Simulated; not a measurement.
A set of 12 reactions (redistribution), with CCSD(T)/CBS values in kJ/mol:

| reaction | ΔE |
| --- | --- |
| `O[SiH2][AlH][SiH3]` + `CB(O)F` → `[OH][AlH][SiH3]` + `CB(F)[SiH2]O` | 30.9 |
| `CB[SiH]([SiH3])Cl` + `[OH][Al]([F])[Br]` → `CB[SiH](O)[SiH3]` + `[F][Al]([Cl])[Br]` | 3.5 |
| `BC[SiH2]CC` + `F[SiH2]Cl` → `CC[SiH2][SiH2]F` + `BCCl` | 202.1 |
| `[SiH3][O][GeH2][SiH3]` + `[F][AlH][GeH3]` → `[SiH3][AlH][GeH3]` + `[F][GeH2][O][SiH3]` | 124.9 |
| `[GeH3][SiH]1CO1` + `O[Si@H](Cl)C[Si@@H](O)F` → `F[Si]1([GeH3])CO1` + `O[SiH2]C[SiH](O)Cl` | 11.8 |
| `N[Si]1(F)CO[SiH2]1` + `ClB1C[SiH2]1` → `F[Si]1(Cl)CO[SiH2]1` + `NB1C[SiH2]1` | -82.8 |
| `NC[SiH2][SiH2]Cl` + `CO[SiH2][AlH2]` → `CO[SiH2][SiH2]Cl` + `NC[SiH2][AlH2]` | 0.3 |
| `[SiH3]BOCS` + `C[N](C)[AlH2]` → `CN(C)B[SiH3]` + `[AlH2][O]CS` | -81.7 |
| `OBSCO` + `CC[SiH2]S` → `CCBO` + `OCS[SiH2]S` | 6.9 |
| `[BH2][AlH][BH]O` + `NC(F)([SiH3])[SiH3]` → `[BH2][AlH][SiH3]` + `NC(F)([SiH3])BO` | -60.5 |
| `C[Se]BCF` + `[SnH3][I]` → `FCBI` + `C[Se][SnH3]` | 53.7 |
| `[GeH3][SiH2][GeH2][GeH3]` + `[SiH3][GeH2][SiH2][GeH2][SiH2][GeH3]` → `[SiH3][GeH2][GeH2][SiH2][GeH3]` + `[GeH3][SiH2][GeH2][SiH2][GeH3]` | 0.1 |

Isolated molecules relaxed with PBE0-D4/def2-TZVP; ΔE leaves out vibrations. CBS: MP2 limit from def2 TZ/QZ plus the TZ coupled-cluster correction, frozen cores. This one scheme is used for every species. DFT in def2-TZVPP. B3LYP here is the variant with VWN-RPA as its local correlation; programs differ in this. def2 core potentials past Kr. For Br, Ge, I, Se, Sn outer-core shells are correlated without core-valence functions, which leaves a few kJ/mol of doubt a bond. Scalar relativity is left out up to krypton. One conformer a species, not always the lowest. Close contacts that the SMILES don't draw, and that count in the energies: S···Al 2.54 Å in `[AlH2][O]CS`.

Task: Give the mean, mean absolute and largest difference (level minus CCSD(T)/CBS, kJ/mol) for: PBE-D4, r2SCAN-D4, B3LYP-D4, ωB97X-V, B2PLYP, r2SCAN, PBE0, HF/def2-TZVPP, MP2/def2-TZVPP, SCS-MP2/def2-TZVPP, HF/def2-QZVPP, SCS-MP2/def2-QZVPP, HF/CBS(def2), MP2/CBS(def2). (An estimate is asked.)

Result: Computed: 
```csv
level,mean,mean absolute,largest
PBE-D4,-2.9,5.0,-18.8
r2SCAN-D4,-1.5,2.7,-7.8
B3LYP-D4,-0.9,2.2,-9.4
ωB97X-V,-1.4,2.5,-8.0
B2PLYP,-0.1,1.9,7.4
r2SCAN,-1.5,2.9,-7.1
PBE0,-2.3,4.9,-14.1
HF/def2-TZVPP,0.4,6.9,23.2
MP2/def2-TZVPP,0.9,2.7,13.5
SCS-MP2/def2-TZVPP,0.4,2.4,5.0
HF/def2-QZVPP,0.6,6.6,23.6
SCS-MP2/def2-QZVPP,0.7,2.1,6.0
HF/CBS(def2),0.6,6.6,23.6
MP2/CBS(def2),1.3,3.2,14.4
```

The largest T1 diagnostic in the set is 0.014, for `[BH2][AlH][BH]O` (customary mark 0.02).

CCSD(T)/CBS is a level of theory with its own doubt, and the functionals carry their triple-zeta basis error, so these figures describe this set and don't rank the functionals.

Wall-clock times of runs on species here (4 to 20 atoms): PBE-D4/def2-TZVPP single point (48 runs), 1 to 12 s each on 2 to 6 threads, plus one NVIDIA H100 GPU for 8 of the runs; B3LYP-D4/def2-TZVPP single point (48 runs), 1.4 to 19 s each on 2 to 6 threads, plus one NVIDIA H100 GPU for 8 of the runs; MP2/def2-QZVPP single point (45 runs), 3.6 to 69 s each on 2 to 6 threads, plus one NVIDIA H100 GPU for 8 of the runs; PBE0-D4/def2-TZVP vibrational analysis (25 runs), 21 s to 7.1 min each on 2 to 4 threads, plus one NVIDIA H100 GPU for one of the runs. They ran on various AMD EPYC, Arm Neoverse and Intel Xeon processors (where recorded). Some hosts and some GPUs were shared, so the times are rough. The program was a development build.
